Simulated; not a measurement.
Calculated with an electronic-structure code (gas phase, PBE0-D4/def2-TZVP geometries, no zero-point term in ΔE). CCSD(T)/CBS adds triple-zeta CCSD(T) − MP2 to the extrapolated MP2 energy (def2 sets, frozen cores). This one scheme is used for every species. Functionals use def2-TZVPP. Triplets are unrestricted, without spin–orbit coupling. One conformer a species, not always the lowest.

Reaction (formal loss of a carbene): `C[OH+][B-](C)(Cl)Cl` → `[CH2]` (triplet) + `C[B-]([OH2+])(Cl)Cl`

CCSD(T)/CBS gives +395.1 kJ/mol.

(1) Another level gave +390.9 kJ/mol. Which?
A. CCSD/def2-TZVPP
B. BLYP-D4/def2-TZVPP
C. r2SCAN-D4/def2-TZVPP
D. B2PLYP/def2-TZVPP

Largest T1 diagnostic among the species: 0.011.

Results:

(1) B. BLYP-D4 390.9, CCSD/def2-TZVPP 375.3, B2PLYP 385.6, r2SCAN-D4 370.9 kJ/mol.

Leaving LDA and LC-ωPBE aside and taking each functional with its dispersion term where it has one, the values, not all of them listed here, spread over 41.8 kJ/mol, from r2SCAN0-D4 to ωB97X-V. LDA lies +73.8 kJ/mol from PBE without D4. At CCSD(T), def2-SVP lies −11.6 kJ/mol from the extrapolated value and def2-TZVPP −9.2 kJ/mol. In def2-TZVPP, CCSD(T) changes the Hartree–Fock value by +129.6 kJ/mol (the triples alone add +10.6 kJ/mol) and MP2 changes it by +138.4 kJ/mol.

CCSD(T)/CBS has its own doubt, a few kJ/mol and more with outer-core shells, so smaller differences from it don't rank the levels.

Wall-clock times of runs on species here (3 to 13 atoms): LC-wPBE/def2-TZVPP single point (2 runs), 0.55 to 7 s each on 2 to 4 threads; PBE0-D4/def2-TZVP vibrational analysis (3 runs), 1.9 s to 6 min each on 2 to 4 threads, plus one NVIDIA H100 GPU for one of the runs. They ran on AMD EPYC 7R13 or Arm Neoverse V1. The hosts and some GPUs were shared, so the times are rough. The program was a development build.
